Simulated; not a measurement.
Reactions of `C[BH][AlH][OH]`.

Gas-phase electronic energies from the program, PBE0-D4/def2-TZVP geometries. CCSD(T)/CBS is the MP2 limit (def2-TZVPP, def2-QZVPP) plus CCSD(T) − MP2 in def2-TZVPP, frozen cores. This one scheme is used for every species. For Ge outer-core shells are correlated without core-valence functions, which leaves a few kJ/mol of doubt a bond. Scalar relativity is left out up to krypton. One conformer a species, not always the lowest.

(1) Order these by ΔE at CCSD(T)/CBS, lowest first. (Best estimate.)
A. `C[BH][AlH][OH]` + `C=COC=C` → `C=COBC` + `C=[CH][AlH][OH]`
B. `C[BH][AlH][OH]` + `FCS` → `CBSCF` + `[OH][AlH2]`
C. `C[BH][AlH][OH]` + `C[SiH2]C(C)=S` → `C[BH][AlH][SiH2]C` + `CC(O)=S`
D. `C[BH][AlH][OH]` + `FB[SiH3]` → `[OH][AlH][SiH3]` + `CBBF`
E. `C[BH][AlH][OH]` + `O[Si]1(F)CO1` → `[BH2][AlH][OH]` + `CO[Si]1(F)CO1`
F. `C[BH][AlH][OH]` + CH₃SH → `C[S][AlH][OH]` + `BC`
G. `C[BH][AlH][OH]` + `[NH2][GeH2][Cl]` → `C[BH][GeH2][Cl]` + `[NH2][AlH][OH]`
H. `C[BH][AlH][OH]` + `C=C[SiH2]S` → `CB[SiH2]S` + `C=[CH][AlH][OH]`

Largest T1 diagnostic: 0.017, for `CC(O)=S`.

## Answers

(1) A (-235.0 kJ/mol), F (-144.9 kJ/mol), B (-133.8 kJ/mol), G (-116.1 kJ/mol), D (-42.3 kJ/mol), H (-21.5 kJ/mol), E (+104.7 kJ/mol), C (+143.5 kJ/mol).

Wall times of runs on species here (5 to 15 atoms): PBE0-D4/def2-TZVPP single point (24 runs), 0.35 to 12 s each; PBE0-D4/def2-TZVP vibrational analysis (19 runs), 7.5 s to 6.6 min each. They ran on 2 to 4 threads of various AMD EPYC, Arm Neoverse and Intel Xeon processors (where recorded). Some hosts were shared with other jobs. The program was a development build.
